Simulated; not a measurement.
The cerium ion Ce+, configuration [Xe] 4f1 5d2.

Method: scalar-relativistic Kohn-Sham, PBEsol, spin-polarised, spherical densities, finite nucleus; open shells are filled with parallel spins first (spin-orbit coupling, left out, can overturn this in heavy ions); Fermi nuclear charge, rms radius 4.8771 fm; computed with a radial shooting solver on a logarithmic mesh with Libxc functionals.

Energy parts (hartree):
part                       energy
total                  -8856.4832
kinetic                 9385.4360
electron-nucleus      -21448.0442
Hartree                 3411.9418
exchange-correlation    -205.8168

Orbitals (lengths in bohr, moments of r in powers of bohr):
orbital  occ.  eigenvalue (hartree)   <1/r>      <r^2>
1s up       1             -1479.229   63.31  0.0008214
1s down     1             -1479.229   63.31  0.0008214
2s up       1             -236.9766   14.59    0.01307
2s down     1             -236.9745   14.59    0.01307
2p up       3             -212.2974   13.82    0.01042
2p down     3             -212.2958   13.82    0.01042
3s up       1             -51.13276   5.296    0.08882
3s down     1             -51.12255   5.297    0.08879
3p up       3             -43.28263   5.016    0.08882
3p down     3             -43.27236   5.017    0.08879
3d up       5             -32.11793   4.759    0.07586
3d down     5             -32.10913   4.759    0.07583
4s up       1             -10.46069   2.212     0.4585
4s down     1             -10.43140   2.212     0.4584
4p up       3              -7.89716   2.040     0.5179
4p down     3              -7.86776   2.040     0.5178
4d up       5              -4.20676   1.778     0.6428
4d down     5              -4.17688   1.779     0.6424
4f up       1              -0.35228   1.201      1.672
4f down     0              -0.31790   1.209      1.624
5s up       1              -1.64776  0.8691      2.613
5s down     1              -1.60916  0.8724      2.592
5p up       3              -1.01586  0.7371      3.570
5p down     3              -0.97237  0.7420      3.528
5d up       2              -0.28297  0.4627      9.234
5d down     0              -0.23187  0.4617      9.445
6s up       0              -0.29187  0.3155      18.13
6p up       0              -0.18171  0.2449      29.75

The highest occupied level is 5d up at -7.700 eV. The configuration is held as typed, so some empty levels lie below it. The spin density at the nucleus is -3.004 e/bohr^3 (1s 0.000, 2s -0.232, 3s -1.291, 4s 0.022, 5s -1.503). The density falls to 0.001 e/bohr^3 at r = 4.35 bohr.

Cost: the calculation behind this took 0.32 s of wall time on one thread (processor not recorded).
